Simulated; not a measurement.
Results of a calculation; reference values are marked as such.
Rn76+, configuration [Ne].

Code: a radial shooting solver on a logarithmic mesh with Libxc functionals. Model: Dirac Kohn-Sham, PBE, spin-unpolarised, spherical densities, point nucleus.

Energy parts (hartree):
| part | energy |
|---|---|
| total | -15550.4478 |
| kinetic | 19372.6333 |
| electron-nucleus | -35742.8917 |
| Hartree | 988.7531 |
| exchange-correlation | -168.9425 |

Orbitals (lengths in bohr, moments of r in powers of bohr; <r^-3> diverges for s and p1/2; r(90%) holds 90 % of the orbital's charge):
orbital,occ.,eigenvalue (hartree),r(90%),<r>,<r^-3>,<1/r>
1s1/2,2,-3897.172,0.0276,0.01501,-,109.6
2s1/2,2,-919.9664,0.0967,0.06156,-,27.75
2p1/2,2,-899.2093,0.0841,0.05018,-,27.59
2p3/2,4,-794.5195,0.0958,0.05923,28780,21.43
3s1/2,0,-381.7742,0.217,0.1486,-,11.19
3p1/2,0,-374.7686,0.207,0.1384,-,11.09
3p3/2,0,-345.4937,0.225,0.1515,8713,9.371

The highest occupied level is 2p3/2 at -21620 eV. For comparison, the ionisation energy in NIST's Atomic Spectra Database is 21770 eV (theoretical). In exact Kohn-Sham theory the highest level is minus the ionisation energy, but local and semilocal functionals leave it too shallow, through self-interaction and a potential that decays too fast; potentials with the right tail come closer. Summed over all electrons, <r^2> = 0.03306 bohr^2, which gives a Langevin (diamagnetic) susceptibility term of -0.0262 x 10^-6 cm^3/mol. The density falls to 0.001 e/bohr^3 at r = 0.27 bohr.

Timing: the run behind this took 0.07 s on one thread (processor not recorded).
